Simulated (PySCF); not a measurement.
C2H3AlFNO. Atoms are numbered in the order given.

```xyz
9

Al    -0.7539     0.4172    -0.2572
F     -2.1931    -0.3335     0.1072
C     -0.7269     2.1135    -1.1708
H      0.2829     2.3919    -1.5106
H     -1.0867     2.9184    -0.5069
H     -1.3971     2.1113    -2.0463
N      0.7094    -0.4410     0.2605
C      1.6808    -1.0523     0.6290
O      2.6313    -1.6406     0.9837
```

Geometry: r2SCAN-D4/def2-SVP. The structure was generated by enumeration; whether it is a known compound was not checked. The values are those of a single conformer.

These are r2SCAN-D4/def2-SVP (PySCF) values and carry that method's errors.

Frequencies are harmonic and unscaled.

A small imaginary wavenumber (i) marks a very flat motion, where grid noise or a shallow saddle decides the sign.

```json
[
 {"mode": "1", "ν (cm⁻¹)": "22i", "IR (km/mol)": "0.1", "Raman (Å⁴/amu)": "0.1", "depolarisation": "0.73", "moving atoms (share of kinetic energy)": "H 98 %"},
 {"mode": "2", "ν (cm⁻¹)": "61", "IR (km/mol)": "0.6", "Raman (Å⁴/amu)": "2.3", "depolarisation": "0.75", "moving atoms (share of kinetic energy)": "O 31 %, N 25 %, F 17 %, C 15 %"},
 {"mode": "3", "ν (cm⁻¹)": "94", "IR (km/mol)": "0.7", "Raman (Å⁴/amu)": "1.3", "depolarisation": "0.75", "moving atoms (share of kinetic energy)": "N 53 %, O 24 %"},
 {"mode": "4", "ν (cm⁻¹)": "175", "IR (km/mol)": "5.8", "Raman (Å⁴/amu)": "1.5", "depolarisation": "0.70", "moving atoms (share of kinetic energy)": "C 27 %, F 25 %, H 23 %, N 12 %"},
 {"mode": "5", "ν (cm⁻¹)": "238", "IR (km/mol)": "38.5", "Raman (Å⁴/amu)": "0.8", "depolarisation": "0.75", "moving atoms (share of kinetic energy)": "Al 54 %, H 16 %, N 15 %, F 10 %"},
 {"mode": "6", "ν (cm⁻¹)": "255", "IR (km/mol)": "34.7", "Raman (Å⁴/amu)": "0.2", "depolarisation": "0.73", "moving atoms (share of kinetic energy)": "N 37 %, F 34 %, C 13 %, Al 12 %"},
 {"mode": "7", "ν (cm⁻¹)": "498", "IR (km/mol)": "26.1", "Raman (Å⁴/amu)": "14.5", "depolarisation": "0.10", "moving atoms (share of kinetic energy)": "C 37 %, O 20 %, Al 14 %, F 13 %, H 10 %"},
 {"mode": "8", "ν (cm⁻¹)": "622", "IR (km/mol)": "29.1", "Raman (Å⁴/amu)": "0.3", "depolarisation": "0.66", "moving atoms (share of kinetic energy)": "C 72 %, O 14 %, N 14 %"},
 {"mode": "9", "ν (cm⁻¹)": "636", "IR (km/mol)": "20.5", "Raman (Å⁴/amu)": "0.1", "depolarisation": "0.75", "moving atoms (share of kinetic energy)": "C 71 %, N 14 %, O 14 %"},
 {"mode": "10", "ν (cm⁻¹)": "650", "IR (km/mol)": "92.4", "Raman (Å⁴/amu)": "0.7", "depolarisation": "0.73", "moving atoms (share of kinetic energy)": "H 72 %, C 19 %, Al 8 %"},
 {"mode": "11", "ν (cm⁻¹)": "676", "IR (km/mol)": "16.8", "Raman (Å⁴/amu)": "3.0", "depolarisation": "0.19", "moving atoms (share of kinetic energy)": "H 56 %, C 26 %, F 9 %, Al 8 %"},
 {"mode": "12", "ν (cm⁻¹)": "723", "IR (km/mol)": "211.9", "Raman (Å⁴/amu)": "1.6", "depolarisation": "0.38", "moving atoms (share of kinetic energy)": "Al 45 %, H 26 %, C 24 %"},
 {"mode": "13", "ν (cm⁻¹)": "888", "IR (km/mol)": "161.1", "Raman (Å⁴/amu)": "0.6", "depolarisation": "0.68", "moving atoms (share of kinetic energy)": "Al 49 %, F 45 %"},
 {"mode": "14", "ν (cm⁻¹)": "1213", "IR (km/mol)": "31.2", "Raman (Å⁴/amu)": "3.4", "depolarisation": "0.03", "moving atoms (share of kinetic energy)": "H 78 %, C 21 %"},
 {"mode": "15", "ν (cm⁻¹)": "1421", "IR (km/mol)": "2.0", "Raman (Å⁴/amu)": "12.2", "depolarisation": "0.73", "moving atoms (share of kinetic energy)": "H 96 %"},
 {"mode": "16", "ν (cm⁻¹)": "1423", "IR (km/mol)": "2.0", "Raman (Å⁴/amu)": "7.5", "depolarisation": "0.75", "moving atoms (share of kinetic energy)": "H 95 %"},
 {"mode": "17", "ν (cm⁻¹)": "1498", "IR (km/mol)": "42.6", "Raman (Å⁴/amu)": "20.0", "depolarisation": "0.23", "moving atoms (share of kinetic energy)": "N 57 %, O 40 %"},
 {"mode": "18", "ν (cm⁻¹)": "2430", "IR (km/mol)": "1311.5", "Raman (Å⁴/amu)": "2.1", "depolarisation": "0.00", "moving atoms (share of kinetic energy)": "C 70 %, N 18 %, O 12 %"},
 {"mode": "19", "ν (cm⁻¹)": "3033", "IR (km/mol)": "0.4", "Raman (Å⁴/amu)": "144.7", "depolarisation": "0.01", "moving atoms (share of kinetic energy)": "H 97 %"},
 {"mode": "20", "ν (cm⁻¹)": "3128", "IR (km/mol)": "0.9", "Raman (Å⁴/amu)": "107.8", "depolarisation": "0.74", "moving atoms (share of kinetic energy)": "H 91 %, C 9 %"},
 {"mode": "21", "ν (cm⁻¹)": "3150", "IR (km/mol)": "1.8", "Raman (Å⁴/amu)": "86.6", "depolarisation": "0.75", "moving atoms (share of kinetic energy)": "H 91 %, C 9 %"}
]
```
